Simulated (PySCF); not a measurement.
Isomers of C5H9NOSi, mass 127.045 u with the commonest isotopes. Level of theory: wB97X-D/def2-SVPD in PySCF (dipole) on a GFN2-xTB geometry, gas phase. One conformer each, none proved a minimum here; rigid rotors.

Question: Order these by radius of gyration √(Σ m r²/M), smallest first.
A. `[CH2:1]=[CH:2][C@@H:3]1[CH2:4][C:5](=[O:6])[SiH2:7][NH:8]1` with C1–C2–C3–C4 112°, C2–C3–C4–C5 -89°, C3–C4–C5–O6 154°, C4–C5–Si7–N8 8°, C5–Si7–N8–C3 14°
B. `[CH3:1][C:2](=[O:3])[Si@@H:4]1[CH:5]=[CH:6][CH2:7][NH:8]1` with C1–C2–Si4–C5 62°, C2–Si4–C5–C6 -122°, C5–C6–C7–N8 8°, C6–C7–N8–Si4 -16°, C2–Si4–N8–C7 134°
C. `[CH3:1][O:2][SiH2:3][n:4]1[cH:5][cH:6][cH:7][cH:8]1` with C1–O2–Si3–N4 61°, O2–Si3–N4–C5 24°

Answer: A (1.928 Å), B (2.060 Å), C (2.101 Å).

Question: Order these by dipole moment, smallest first.
A. `[CH3:1][O:2][SiH2:3][n:4]1[cH:5][cH:6][cH:7][cH:8]1` with C1–O2–Si3–N4 61°, O2–Si3–N4–C5 24°
B. `[CH2:1]=[CH:2][C@@H:3]1[CH2:4][C:5](=[O:6])[SiH2:7][NH:8]1` with C1–C2–C3–C4 112°, C2–C3–C4–C5 -89°, C3–C4–C5–O6 154°, C4–C5–Si7–N8 8°, C5–Si7–N8–C3 14°
C. `[CH3:1][C:2](=[O:3])[Si@@H:4]1[CH:5]=[CH:6][CH2:7][NH:8]1` with C1–C2–Si4–C5 62°, C2–Si4–C5–C6 -122°, C5–C6–C7–N8 8°, C6–C7–N8–Si4 -16°, C2–Si4–N8–C7 134°

Answer: A (1.57 D), B (3.55 D), C (3.92 D).

Question: Order these by out-of-plane moment Σ m c² = (Ia + Ib − Ic)/2, smallest first.
A. `[CH3:1][O:2][SiH2:3][n:4]1[cH:5][cH:6][cH:7][cH:8]1` with C1–O2–Si3–N4 61°, O2–Si3–N4–C5 24°
B. `[CH2:1]=[CH:2][C@@H:3]1[CH2:4][C:5](=[O:6])[SiH2:7][NH:8]1` with C1–C2–C3–C4 112°, C2–C3–C4–C5 -89°, C3–C4–C5–O6 154°, C4–C5–Si7–N8 8°, C5–Si7–N8–C3 14°
C. `[CH3:1][C:2](=[O:3])[Si@@H:4]1[CH:5]=[CH:6][CH2:7][NH:8]1` with C1–C2–Si4–C5 62°, C2–Si4–C5–C6 -122°, C5–C6–C7–N8 8°, C6–C7–N8–Si4 -16°, C2–Si4–N8–C7 134°

Answer: A (21.72 u·Å²), C (61.55 u·Å²), B (70.77 u·Å²).

| SMILES | point group | Ia (u·Å²) | Ib (u·Å²) | Ic (u·Å²) | κ | μa (D) | μb (D) | μc (D) |
| --- | --- | --- | --- | --- | --- | --- | --- | --- |
| CC(=O)[Si@@H]1C=CCN1 | C1 | 143.71 | 457.15 | 477.77 | -0.96 | 3.33 | 2.00 | 0.53 |
| C=C[C@@H]1CC(=O)[SiH2]N1 | C1 | 207.69 | 335.19 | 401.35 | -0.58 | 2.85 | 1.37 | 1.60 |
| CO[SiH2]n1cccc1 | C1 | 127.80 | 454.56 | 538.93 | -0.88 | 1.24 | 0.11 | 0.96 |

Cost: 3 timed runs behind this (TDDFT wB97X-D/def2-SVPD; inputs of 17 atoms) took 1.7 to 1.9 min of wall time each, on one thread of Arm Neoverse N1. The hosts were shared, so the times are rough.
